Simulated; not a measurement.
Dispersion coefficients C6 (hartree bohr^6) between ground-configuration atoms and ions, from the Casimir-Polder integral (3/pi) of alpha_A(iw) alpha_B(iw). Method: scalar-relativistic Kohn-Sham, LDA (Slater exchange, VWN5 correlation), spin-polarised, spherical densities, finite nucleus; open shells are filled with parallel spins first (spin-orbit coupling, left out, can overturn this in heavy ions); Fermi nuclear charge, rms radius of each element as measured or else 0.836 A^(1/3) + 0.57 fm; computed with a radial shooting solver on a logarithmic mesh with Libxc functionals. Response by self-consistent Sternheimer equations with the Hartree and adiabatic LDA kernel, the relativistic mass of each level held fixed and spin-orbit coupling left out. For heavy and open-shell atoms this level of theory can miss by tens of per cent.

| C6 | Ru | Bh3+ | Mg | Br+ | In3+ |
|---|---|---|---|---|---|
| Ru | 526.8 |  |  |  |  |
| Bh3+ | 170.9 | 75.15 |  |  |  |
| Mg | 555.2 | 155.7 | 618.1 |  |  |
| Br+ | 186.9 | 74.75 | 177.3 | 78.18 |  |
| In3+ | 67.93 | 33.57 | 57.91 | 31.84 | 15.69 |

Static polarisabilities (bohr^3): Ru ([Kr] 4d7 5s1) 56.32, Bh3+ ([Rn] 5f14 6d4) 10.62, Mg ([Ne] 3s2) 70.99, Br+ ([Ar] 3d10 4s2 4p4) 12.57, In3+ ([Kr] 4d10) 3.539. The combination rule 2 Ca Cb / ((alpha_b/alpha_a) Ca + (alpha_a/alpha_b) Cb) gives 32.69 for In3+-Bh3+, against 33.57 from the integral.

Run times: 5 timed runs behind this needed 0.44 to 2.5 s of wall time each (median 1.2 s), on one thread (processor not recorded).
